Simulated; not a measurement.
Fr I, configuration [Rn] 7s1.

All-electron calculation, scalar-relativistic Kohn-Sham, PBE, spin-polarised, spherical densities, point nucleus; open shells are filled with parallel spins first (spin-orbit coupling, left out, can overturn this in heavy ions); hard spherical wall at 12 bohr. Program: a radial shooting solver on a logarithmic mesh with Libxc functionals.

Energy parts (hartree):
part                       energy
total                 -24258.6030
kinetic                27953.9067
electron-nucleus      -60960.4584
Hartree                 9175.8270
exchange-correlation    -427.8783

Orbitals (lengths in bohr, moments of r in powers of bohr):
\begin{tabular}{lrrr}
orbital & occ. & eigenvalue (hartree) & <r^2> \\ \hline
1s up & 1 & -3727.122 & 0.0003051 \\
1s down & 1 & -3727.122 & 0.0003051 \\
2s up & 1 & -681.8160 & 0.004594 \\
2s down & 1 & -681.8160 & 0.004594 \\
2p up & 3 & -576.0547 & 0.004006 \\
2p down & 3 & -576.0546 & 0.004006 \\
3s up & 1 & -168.1787 & 0.02945 \\
3s down & 1 & -168.1786 & 0.02945 \\
3p up & 3 & -138.3864 & 0.03102 \\
3p down & 3 & -138.3864 & 0.03102 \\
3d up & 5 & -110.3792 & 0.02575 \\
3d down & 5 & -110.3792 & 0.02575 \\
4s up & 1 & -40.68508 & 0.1382 \\
4s down & 1 & -40.68498 & 0.1382 \\
4p up & 3 & -30.93872 & 0.1597 \\
4p down & 3 & -30.93861 & 0.1597 \\
4d up & 5 & -20.40301 & 0.1764 \\
4d down & 5 & -20.40289 & 0.1764 \\
4f up & 7 & -8.96674 & 0.1863 \\
4f down & 7 & -8.96661 & 0.1863 \\
5s up & 1 & -8.14409 & 0.6284 \\
5s down & 1 & -8.14388 & 0.6283 \\
5p up & 3 & -5.26882 & 0.8070 \\
5p down & 3 & -5.26852 & 0.8069 \\
5d up & 5 & -2.11133 & 1.221 \\
5d down & 5 & -2.11078 & 1.221 \\
6s up & 1 & -1.03999 & 3.489 \\
6s down & 1 & -1.03864 & 3.478 \\
6p up & 3 & -0.44439 & 5.857 \\
6p down & 3 & -0.44034 & 5.765 \\
7s up & 1 & -0.08260 & 30.37 \\
7s down & 0 & -0.05851 & 28.09 \\
7p up & 0 & -0.01111 & 46.43 \\
6d up & 0 & -0.00393 & 31.26 \\
6d down & 0 & 0.01908 & 26.83 \\
7p down & 0 & 0.02052 & 43.65 \\
\end{tabular}

The highest occupied level is 7s up at -2.248 eV. Spin moment in Bohr magnetons: 1. Summed over all electrons, <r^2> = 96.66 bohr^2, which gives a Langevin (diamagnetic) susceptibility term of -76.6 x 10^-6 cm^3/mol. The pressure on the wall is 0.0200 GPa. The density falls to 0.001 e/bohr^3 at r = 4.96 bohr.

Run on one thread of a shared host, so times are rough (Arm Neoverse N1): 0.44 s of CPU time, 0.44 s wall, 14 iterations on 2326 mesh points.
